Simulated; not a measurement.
System: C$_{2}$H$_{9}$NSi$_{2}$ (charge 0, singlet). 
Geometry from a B3LYP-D3(BJ)/def2-TZVP optimisation:
SMILES: N(C=C)([SiH3])[SiH3]
```xyz
14

C      2.3752    -0.4160     0.2965
C      1.3715     0.4572     0.2010
N      0.0152     0.1590    -0.0027
Si    -0.4924    -1.5046    -0.1829
Si    -1.1722     1.4410    -0.0366
H      2.2390    -1.4880     0.2309
H      3.3830    -0.0592     0.4464
H      1.5875     1.5178     0.2798
H     -1.9598    -1.4491    -0.3660
H     -0.1655    -2.3026     1.0203
H      0.1460    -2.1338    -1.3606
H     -0.4342     2.7224     0.0108
H     -1.9823     1.3653    -1.2733
H     -2.0956     1.3571     1.1194
```
Charge 0, spin multiplicity 1.

Quantity: atomisation energy (electronic, to ground-state atoms), in kcal/mol. Correlated levels leave the core frozen unless marked. UHF or UKS for open shells. No spin-orbit coupling. Non-relativistic. The coupled-cluster limit lacks core correlation, which all-electron functionals hold. Basis-set limits of correlation are two-point, X^-3; Hartree-Fock from the larger set.

| level | program | atomisation energy (kcal/mol) |
|---|---|---|
| HF/cc-pV(Q+d)Z | unnamed code | 875.7 |

### Question
Estimate the value at CCSD(T)/CBS(cc-pV(T+d)Z,cc-pV(Q+d)Z) as computed with an electronic-structure code.

### Answer
1180.8 kcal/mol, so HF/cc-pV(Q+d)Z differs from it by -305.1 kcal/mol.
